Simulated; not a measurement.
Reactions of C2H9AlOSi (`C[C](O)([AlH2])[SiH3]`).

Calculated with an electronic-structure code (gas phase, PBE0-D4/def2-TZVP geometries, no zero-point term in ΔE). CCSD(T)/CBS adds triple-zeta CCSD(T) − MP2 to the extrapolated MP2 energy (def2 sets, frozen cores). This one scheme is used for every species. Functionals use def2-TZVPP. Each species was taken in one conformer, which may not be the lowest. Close contacts that the SMILES don't draw, and that count in the energies: H···Al 1.95 Å in `CB[NH][AlH2]`.

```json
{"reaction": "`C[C](O)([AlH2])[SiH3]` + H₂ → `CC(O)[SiH3]` + `[AlH3]`", "CCSD/CBS(def2) (kJ/mol)": "-43", "ωB97M-V (kJ/mol)": "-36", "MP2/CBS(def2) (kJ/mol)": "-29", "ωB97X-V (kJ/mol)": "-41"}
{"reaction": "`C[C](O)([AlH2])[SiH3]` + `C=CCl` → `[AlH2]/[CH]=C/Cl` + `CC(O)[SiH3]`", "CCSD/CBS(def2) (kJ/mol)": "-43", "ωB97M-V (kJ/mol)": "-39", "MP2/CBS(def2) (kJ/mol)": "-43", "ωB97X-V (kJ/mol)": "-41"}
{"reaction": "`C[C](O)([AlH2])[SiH3]` → `CO[CH2][AlH][SiH3]`", "CCSD/CBS(def2) (kJ/mol)": "26", "ωB97M-V (kJ/mol)": "31", "MP2/CBS(def2) (kJ/mol)": "41", "ωB97X-V (kJ/mol)": "22"}
{"reaction": "`C[C](O)([AlH2])[SiH3]` + `C[SiH2]N` → `C[SiH2][NH][AlH2]` + `CC(O)[SiH3]`", "CCSD/CBS(def2) (kJ/mol)": "-134", "ωB97M-V (kJ/mol)": "-128", "MP2/CBS(def2) (kJ/mol)": "-132", "ωB97X-V (kJ/mol)": "-130"}
{"reaction": "`C[C](O)([AlH2])[SiH3]` → `[CH3][AlH][O]C[SiH3]`", "CCSD/CBS(def2) (kJ/mol)": "-201", "ωB97M-V (kJ/mol)": "-197", "MP2/CBS(def2) (kJ/mol)": "-200", "ωB97X-V (kJ/mol)": "-195"}
{"reaction": "`C[C](O)([AlH2])[SiH3]` + `NC[SiH2]Cl` → `CNC[SiH2]Cl` + `O[CH]([AlH2])[SiH3]`", "CCSD/CBS(def2) (kJ/mol)": "33", "ωB97M-V (kJ/mol)": "33", "MP2/CBS(def2) (kJ/mol)": "37", "ωB97X-V (kJ/mol)": "31"}
{"reaction": "`C[C](O)([AlH2])[SiH3]` + `CBN` → `CB[NH][AlH2]` + `CC(O)[SiH3]`", "CCSD/CBS(def2) (kJ/mol)": "-100", "ωB97M-V (kJ/mol)": "-95", "MP2/CBS(def2) (kJ/mol)": "-99", "ωB97X-V (kJ/mol)": "-96"}
{"reaction": "`C[C](O)([AlH2])[SiH3]` → `C[SiH2][AlH][CH2]O`", "CCSD/CBS(def2) (kJ/mol)": "-55", "ωB97M-V (kJ/mol)": "-46", "MP2/CBS(def2) (kJ/mol)": "-46", "ωB97X-V (kJ/mol)": "-52"}
```

Problem. Give the CCSD(T)/CBS values in the same order. (Estimate.)

Solution. The program gave: -35, -41, 28, -132, -197, 34, -99, -52 kJ/mol.

Largest T1 diagnostic: 0.012, for `CO[CH2][AlH][SiH3]`.

Wall-clock times of runs on species here (2 to 14 atoms): PBE0-D4/def2-TZVPP single point (16 runs), 0.05 to 5.5 s each; B97M-V/def2-TZVPP single point (11 runs), 0.15 to 13 s each; wB97X-V/def2-TZVPP single point (16 runs), 0.15 to 13 s each; PBE0-D4/def2-TZVP relaxation (16 runs), 0.15 s to 2.2 min each; CCSD(T)/def2-TZVPP single point (16 runs), 0.1 s to 18 min each; PBE0-D4/def2-TZVP vibrational analysis (11 runs), 0.15 s to 3.5 min each. They ran on 2 to 4 threads of various Arm Neoverse and Intel Xeon processors (where recorded). Some hosts were shared, and the program was a development build.
